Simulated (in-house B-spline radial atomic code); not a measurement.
Sg VIII (Sg7+): [Rn] 5f13

All numbers are computed (Dirac-Kohn-Sham PBE, spherical fractional occupations; Fermi nucleus of rms radius 5.96664 fm) with a B-spline radial code for spherical atoms, not measured.

Z_r = [3n² - l(l+1)]/(2<r>); Z_e = n√(-2ε); the last column is Slater's effective charge. Values are occupation-weighted means over j. An effective charge above Z reflects the relativistic contraction of the inner shells.

| shell | electrons | ε (eV) | <r> (bohr) | Z_r | Z_e | Slater |
| --- | --- | --- | --- | --- | --- | --- |
| 1s | 2 | -165210 | 0.01088 | 137.86 | 110.19 | 105.70 |
| 2s | 2 | -32766 | 0.0447 | 134.22 | 98.15 | 101.85 |
| 2p | 6 | -26521 | 0.04346 | 115.06 | 88.30 | 101.85 |
| 3s | 2 | -8702.5 | 0.1176 | 114.81 | 75.87 | 94.75 |
| 3p | 6 | -6988.6 | 0.1239 | 100.87 | 67.99 | 94.75 |
| 3d | 10 | -5448.1 | 0.1159 | 90.59 | 60.03 | 84.85 |
| 4s | 2 | -2467.6 | 0.2528 | 94.94 | 53.87 | 78.25 |
| 4p | 6 | -1901.2 | 0.2761 | 83.31 | 47.28 | 78.25 |
| 4d | 10 | -1336.7 | 0.2888 | 72.72 | 39.65 | 66.85 |
| 4f | 14 | -846.42 | 0.2767 | 65.04 | 31.55 | 55.45 |
| 5s | 2 | -668.1 | 0.5064 | 74.06 | 35.04 | 48.35 |
| 5p | 6 | -479.73 | 0.5731 | 63.69 | 29.69 | 48.35 |
| 5d | 10 | -284.52 | 0.6606 | 52.23 | 22.86 | 34.85 |
| 6s | 2 | -178.57 | 1.06 | 50.94 | 21.74 | 17.20 |
| 6p | 6 | -128.66 | 1.273 | 41.64 | 18.45 | 17.20 |
| 5f | 13 | -119.99 | 0.8353 | 37.71 | 14.85 | 23.80 |

The least bound orbital is 5f7/2 at -118.3 eV, while the most diffuse is 6p3/2 (<r> = 1.34 bohr against 0.8435 bohr): energy order and size order differ.

Spin-orbit splittings of the orbital energies (j = l + 1/2 above j = l - 1/2 when positive): 2p 7971 eV, 3p 1903 eV, 3d 346.9 eV, 4p 529.9 eV, 4d 90.33 eV, 4f 25.93 eV, 5p 144.7 eV, 5d 21.14 eV, 6p 28.47 eV, 5f 3.909 eV.

For the 1s electron the small component carries 17.9 % of the norm, the zero-frequency Breit interaction raises the level by 853.1 eV, self-energy by 644.5 eV, and vacuum polarisation lowers it by 203.3 eV.

The density falls to 0.001 bohr⁻³ at 2.72 bohr; Σ<r²> = 34.921 bohr² gives, by the non-relativistic formula and without the paramagnetism of open shells, a Langevin diamagnetic susceptibility of -27.66×10⁻⁶ cm³/mol.

Cost: the calculation behind this took 2.1 s of wall time on one thread (processor not recorded).
